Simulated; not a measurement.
Several starts with the same atoms were relaxed. [SO2(OH)]−. Multiplicity 1 throughout.

Calculation: PBE0-D3(BJ)/def2-TZVPD, restricted as run.

```json
[
 {"": "A", "start": "T-shaped", "first stationary point": "first-order saddle (Cs; T-shaped and slightly pyramidal; against the end: O–S 1.51/1.54/1.73 against 1.47/1.49/1.73 Å; sorted bond angles differing by up to 64°; H–O–S–O torsions 0/180° against 14/102°)", "final structure": "same bonds, pyramidal, angles summing to 315°", "point group": "C1", "ΔE (kcal/mol)": "0.0"},
 {"": "B", "start": "trigonal planar", "first stationary point": "first-order saddle (Cs; pyramidal, angles summing to 316°; against the end: another conformation, H–O–S–O torsions 58° against 14/102°)", "final structure": "same bonds, pyramidal, angles summing to 315°", "point group": "C1", "ΔE (kcal/mol)": "0.0"},
 {"": "C", "start": "pyramidal, angles summing to 284°", "first stationary point": "minimum", "final structure": "same bonds, pyramidal, angles summing to 315°", "point group": "C1", "ΔE (kcal/mol)": "0.0"},
 {"": "D", "start": "T-shaped", "first stationary point": "first-order saddle (Cs; T-shaped; against the end: O–S 1.45/1.47/2.33 against 1.47/1.49/1.73 Å; sorted bond angles differing by up to 45°; H–O–S–O torsions 0/180° against 14/102°)", "final structure": "same bonds, pyramidal, angles summing to 315°", "point group": "C1", "ΔE (kcal/mol)": "0.0"}
]
```

A symmetric start tends to keep its symmetry and may stop on a saddle point; such points were followed down their imaginary modes. ΔE is the electronic energy of the final structure above the lowest one found. Bonds are judged by distance (1.2 times the sum of covalent radii, 1.32 for bridging hydrogen, 1.5 where pieces are held stiffly; atoms across a flat four-ring of two O, N, S or halogen bridges, and doubly bridged s-block atoms, are not joined). A few starts can't show that the lowest structure is among them.
